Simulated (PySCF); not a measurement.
## Structure and largest two-photon cross section among the few lowest singlets (linear parallel light, single beam, Lorentzian half width 0.1 eV, states within 0.08 eV summed)

Computed with TDDFT CAM-B3LYP/aug-cc-pVDZ excited states, vertical, gas phase in PySCF 2.14.0. Geometry: PBE0-D3(BJ)/def2-SVP.

Each molecule in one low-energy conformer.

**Question.** How does the largest two-photon cross section among the few lowest singlets (linear parallel light, single beam, Lorentzian half width 0.1 eV, states within 0.08 eV summed) change along this series?
- CSc1ccc(C=O)cc1 (H on C replaced by SCH3)
- N#Cc1ccc(C=O)cc1 (H on C replaced by CN)
- Cc1ccc(C=O)cc1 (H on C replaced by CH3)

**Answer.** 
| molecule | S1 (eV) | f(S1) | largest σ (GM) | at photon λ (nm) |
| --- | --- | --- | --- | --- |
| CSc1ccc(C=O)cc1 | 3.90 | 0.000 | 13.2 | 555 |
| N#Cc1ccc(C=O)cc1 | 3.73 | 0.000 | 2.2 | 490 |
| Cc1ccc(C=O)cc1 | 3.90 | 0.000 | 3.3 | 478 |

The largest two-photon cross section among the few lowest singlets (linear parallel light, single beam, Lorentzian half width 0.1 eV, states within 0.08 eV summed) is lowest for N#Cc1ccc(C=O)cc1 and highest for CSc1ccc(C=O)cc1.

Timing: 3 timed runs behind this (inputs of 15 to 18 atoms) needed 62 s to 2 min of wall time each, on one thread of AMD EPYC 9R14 or Intel Xeon Platinum 8488C. The hosts were shared, so the times are rough.
